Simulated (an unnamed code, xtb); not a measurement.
Molecule: BaF₂ (charge 0, singlet). SMILES: [F][Ba][F]

Atoms: Ba1, F2, F3. Bonds: Ba1-F2, Ba1-F3.

Optimised bond lengths (Å) and angles (degrees) at several levels: GFN2-xTB with xtb; PBE/def2-TZVP with the unnamed code; MP2/def2-TZVP with the unnamed code. The def2-TZVP runs use an effective core potential on Ba. In MP2 the Ba 5s and 5p shells were frozen along with F 1s, so its geometry lacks Ba semicore correlation, which tends to shorten the bond.

```json
[
 {"coordinate": "Ba1-F2", "GFN2-xTB": "2.135", "PBE/def2-TZVP": "2.216", "MP2/def2-TZVP": "2.268"},
 {"coordinate": "F2-Ba1-F3", "GFN2-xTB": "100.6", "PBE/def2-TZVP": "118.1", "MP2/def2-TZVP": "124.7"}
]
```
